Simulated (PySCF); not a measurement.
# [Tm(CH3)3]−: from a saddle point downhill

PySCF 2.14.0, RKS PBE0, Tm lcecp-0-SVP with ECP59, C def2-SVP, H def2-SVP; non-relativistic Hamiltonian with scalar-relativistic core potentials where named; density fitting; no spin-orbit coupling. Relaxed within the symmetry of its start, the geometry (C3h) is

```xyz
13

Tm    0.0000    0.0000    0.0000
C     2.6343   -0.0045    0.0000
H     3.0810    0.5108   -0.8797
H     3.0810    0.5108    0.8797
H     3.0881   -1.0201    0.0000
C    -1.3133    2.2836    0.0000
H    -1.9828    2.4128   -0.8797
H    -1.9828    2.4128    0.8797
H    -0.6606    3.1844    0.0000
C    -1.3210   -2.2791    0.0000
H    -1.0982   -2.9236   -0.8797
H    -1.0982   -2.9236    0.8797
H    -2.4275   -2.1643    0.0000
```

and its lowest harmonic modes are -55, -53, -53, 51, 70, 70 cm⁻¹ (negative: unstable). It was moved along the lowest mode and relaxed again, within the group C3 that the move left.

Task: Where does it end, and how much lower?

Result: In C3, 0.000 eV lower, after 4 steps:
```xyz
13

Tm    0.0000    0.0000   -0.0072
C     2.6351   -0.0038    0.0043
H     3.0920    0.7016   -0.7252
H     3.0692    0.2912    0.9863
H     3.0909   -0.9928   -0.2234
C    -1.3143    2.2840    0.0043
H    -2.1536    2.3270   -0.7252
H    -1.7867    2.5124    0.9863
H    -0.6857    3.1732   -0.2234
C    -1.3209   -2.2802    0.0043
H    -0.9384   -3.0286   -0.7252
H    -1.2825   -2.8036    0.9863
H    -2.4052   -2.1804   -0.2234
```

Task: How do the contacts change?

Result: 
```csv
contact,saddle (Å),end (Å)
Tm1–C2 (CH3),2.634,2.635
Tm1–C6 (CH3),2.634,2.635
Tm1–C10 (CH3),2.634,2.635
```


Task: Is the end a minimum?

Result: Probably not: 3 of the modes stay unstable (below −25 cm⁻¹), though so soft as to be near the noise; lowest modes -37, -36, -36, 52, 71, 71 cm⁻¹.

An lcecp potential fixes the number of 4f electrons, so in runs with it no electron can move into or out of that shell.

State: singlet in the valence, with the 4f electrons in the core potential.

Timing: 4 timed runs behind this (inputs of 13 atoms) needed 23 s to 2.1 min of wall time each, on 2 threads of Intel Xeon 6975P-C (Granite Rapids). The hosts were shared with other jobs.
